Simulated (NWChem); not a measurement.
# C$_{4}$H$_{8}$NO, doublet; SMILES C1COCC[N]1

```xyz
14

C      1.1414    -0.7201     0.3186
C      1.1428     0.6556    -0.3328
O      0.0038     1.4121    -0.0004
C     -1.1390     0.6618     0.3329
C     -1.1455    -0.7139    -0.3185
N     -0.0041    -1.5231    -0.0005
H      2.0632    -1.2730     0.0669
H      1.1683    -0.5979     1.4237
H      2.0287     1.2309    -0.0179
H      1.2149     0.5299    -1.4323
H     -1.2109     0.5365     1.4324
H     -2.0219     1.2418     0.0186
H     -2.0700    -1.2620    -0.0661
H     -1.1726    -0.5917    -1.4236
```
Atoms are numbered in this order, from 1.

All runs: NWChem. Spin-unrestricted. The geometry was optimised at PBE0/def2-SVP, spin-unrestricted. Not confirmed as a minimum by frequencies. No stability test was run on the SCF state. Fermi-contact couplings, non-relativistic, static geometry.

```
level          A(iso) 13C atom 2 (MHz)  A(iso) 13C atom 4 (MHz)  A(iso) 13C atom 5 (MHz)  A(iso) 14N atom 6 (MHz)  A(iso) 1H atom 13 (MHz)  A(iso) 1H atom 14 (MHz)   <S²>
-------------  -----------------------  -----------------------  -----------------------  -----------------------  -----------------------  -----------------------  -----
TPSSh/pcJ-1                       15.5                     15.5                      [?]                      [?]                      [?]                      [?]  0.754
PBE0/pcJ-1                        15.3                     15.2                    -34.3                     33.6                     43.8                      166  0.754
UHF/IGLO-II                       18.8                     18.7                    -66.3                     70.3                     41.6                      142  0.763
B3LYP/IGLO-II                     15.9                     15.9                    -32.3                     31.1                     42.7                      162  0.754
```

**Question.** Complete the blanks.

**Answer.** 
- TPSSh/pcJ-1, A(iso) 13C atom 5 (MHz): -36.0
- TPSSh/pcJ-1, A(iso) 14N atom 6 (MHz): 32.0
- TPSSh/pcJ-1, A(iso) 1H atom 13 (MHz): 45.5
- TPSSh/pcJ-1, A(iso) 1H atom 14 (MHz): 179
